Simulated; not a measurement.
Mn2+, configuration [Ar] 3d5 (the NIST ground configuration). Calculated with a radial shooting solver on a logarithmic mesh with Libxc functionals: non-relativistic Kohn-Sham, PW91, spin-unpolarised, spherical densities, point nucleus.

Unscreened Slater integrals over Kohn-Sham orbitals (hartree).

F0(3d,3d): 0.81400
F2(3d,3d): 0.37193
F4(3d,3d): 0.23048
F0(3d,3p): 0.89362
F2(3d,3p): 0.41844
G1(3d,3p): 0.51989
G3(3d,3p): 0.31330
F0(3d,3s): 0.91327
G2(3d,3s): 0.39255
F0(3d,2p): 1.1512
F2(3d,2p): 0.20717
G1(3d,2p): 0.14933
G3(3d,2p): 0.084700
F0(3p,3p): 0.99675
F2(3p,3p): 0.49862
F0(3p,3s): 1.0208
G1(3p,3s): 0.67681
F0(3p,2p): 1.3571
F2(3p,2p): 0.26543
G0(3p,2p): 0.10282
G2(3p,2p): 0.10752
F0(3s,3s): 1.0470
F0(3s,2p): 1.3952
G1(3s,2p): 0.11296
F0(2p,2p): 3.6809
F2(2p,2p): 1.7339

Derived for the open shells (J is the average intra-shell exchange parameter used in DFT+U). 3d: Racah B = F2/49 - 5 F4/441 = 0.004977 hartree, C = 35 F4/441 = 0.01829 hartree, C/B = 3.68, F4/F2 = 0.620, J = (F2 + F4)/14 = 0.04303 hartree.

Time and hardware: the run behind this took 0.07 s (wall time) on one thread (processor not recorded).
